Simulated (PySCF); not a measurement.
Several orderings of computed values.

Species are written as SMILES; each is one conformer at its optimised geometry, gas phase, non-relativistic unless stated; the electronic structure was computed with PySCF and density fitting.

Dipoles, sizes and rotational constants follow the conformer. The torsions of the flexible species, by atom-mapped SMILES:
- `[CH2:1]=[CH:2][P@@H:3](=[O:4])/[CH:5]=[CH:6]\[CH3:7]`: C1–C2–P3–O4 -2°, C2–P3–C5–C6 67°
- `[CH3:1][S:2][c:3]1[nH+:4][cH:5][nH:6][c:7]1[CH3:8]`: C1–S2–C3–N4 -163°
- `[CH3:1][S:2][CH2:3][c:4]1[cH:5][nH+:6][cH:7][nH:8]1`: C1–S2–C3–C4 86°, S2–C3–C4–C5 -106°
- `[CH3:1][CH2:2][c:3]1[cH:4][s:5][n:6][n+:7]1[CH3:8]`: C1–C2–C3–C4 89°
- `[CH3:1][O:2][C:3]1=[C:4]([CH3:5])[P:6]1[CH3:7]`: C1–O2–C3–C4 -173°
- `[SiH3:1][SiH2:2][O:3][SiH2:4][PH2:5]`: Si1–Si2–O3–Si4 107°, Si2–O3–Si4–P5 -13°, H–P5–Si4–O3 90°, H–P5–Si4–O3 -177°
- `[CH2:1]=[CH:2][C@@H:3]1[CH2:4][CH2:5][P@H:6]1=[O:7]`: C1–C2–C3–C4 128°
- `[CH2:1]=[CH:2][C:3](=[CH2:4])[CH2:5][O:6][CH3:7]`: C1–C2–C3–C4 180°, C2–C3–C5–O6 180°, C3–C5–O6–C7 180°

The conformers of `CC1=C[P@H](=O)CC1` and `O=C1CCCCC1` aren't listed.

Question: Rank by HOMO–LUMO gap, lowest first (wB97X-D/def2-SVPD at GFN2-xTB geometries).
A. `CSCc1c[nH+]c[nH]1`
B. `CSc1[nH+]c[nH]c1C`
C. `CC1=C[P@H](=O)CC1`
D. `C([P@@H](=O)/C=C\C)=C`

Answer: A (8.40 eV), B (8.80 eV), D (10.51 eV), C (10.63 eV).

Q: Give the two extremes of that set in kcal/mol.

A: `CSCc1c[nH+]c[nH]1`: 194 kcal/mol; `CC1=C[P@H](=O)CC1`: 245 kcal/mol.

Question: Rank by lowest singlet excitation, lowest first (TDDFT wB97X-D/def2-SVPD at GFN2-xTB geometries).
A. `C#Cc1cc(F)cc[o+]1`
B. `CSCc1c[nH+]c[nH]1`
C. `C=C[P@@H](=O)/C=C\C`
D. `COC1=C(C)P1C`
E. `CCC1=CSN=[N+]1C`
F. `CSC1=C(C)NC=[NH+]1`

Answer: A (4.36 eV), B (4.64 eV), F (4.89 eV), D (5.15 eV), E (5.40 eV), C (6.02 eV).

Question: Rank by dipole moment, highest first (wB97X-D/def2-SVPD at GFN2-xTB geometries).
A. `C=C[P@@H](=O)/C=C\C`
B. `C=C[C@@H]1CC[P@H]1=O`
C. `COC1=C(C)P1C`
D. `[SiH3][SiH2]O[SiH2]P`

Answer: A (4.85 D), B (4.38 D), C (1.08 D), D (0.60 D).

Q: Give the two extremes of that set in atomic units.

A: `[SiH3][SiH2]O[SiH2]P`: 0.24 au; `C=C[P@@H](=O)/C=C\C`: 1.91 au.

Question: Rank by electronic spatial extent ⟨r²⟩ about the centre of nuclear charge, highest first (wB97X-D/def2-SVPD at GFN2-xTB geometries).
A. `c1(c([nH]c[nH+]1)C)SC`
B. `CSCc1c[nH+]c[nH]1`
C. `C=CC(=C)COC`
D. `C#Cc1cc(F)cc[o+]1`

Answer: B (1251 bohr²), A (1158 bohr²), D (1143 bohr²), C (994 bohr²).

Question: Rank by static isotropic polarisability, lowest first (wB97X-D/def2-SVPD at GFN2-xTB geometries).
A. `[SiH3][SiH2]O[SiH2]P`
B. `O=C1CCCCC1`
C. `CSCc1c[nH+]c[nH]1`
D. `COC1=C(C)P1C`
E. `C=C[C@@H]1CC[P@H]1=O`
F. `C#Cc1cc(F)cc[o+]1`

Answer: B (70.0 au), E (80.8 au), F (82.8 au), C (86.2 au), D (89.8 au), A (110.7 au).

Q: Give the two extremes of that set as polarisability volumes in Å³.

A: `O=C1CCCCC1`: 10.37 Å³; `[SiH3][SiH2]O[SiH2]P`: 16.40 Å³.

Question: Rank by lowest triplet excitation (Tamm–Dancoff), highest first (TDA wB97X-D/def2-SVPD at GFN2-xTB geometries).
A. `C=CC(=C)COC`
B. `CC1=C[P@H](=O)CC1`
C. `CSCc1c[nH+]c[nH]1`
D. `C=C[C@@H]1CC[P@H]1=O`
E. `C#Cc1cc(F)cc[o+]1`

Answer: D (4.59 eV), B (4.41 eV), C (4.26 eV), A (3.40 eV), E (3.09 eV).

Q: Give the two extremes of that set in kJ/mol.

A: `C#Cc1cc(F)cc[o+]1`: 298 kJ/mol; `C=C[C@@H]1CC[P@H]1=O`: 443 kJ/mol.

Cost: 11 timed runs behind this (TDDFT wB97X-D/def2-SVPD; inputs of 13 to 17 atoms) took 19 s to 2 min of wall time each (median 57 s), on one thread of various AMD EPYC, Arm Neoverse and Intel Xeon processors (where recorded). Some hosts were shared, so the times are rough.
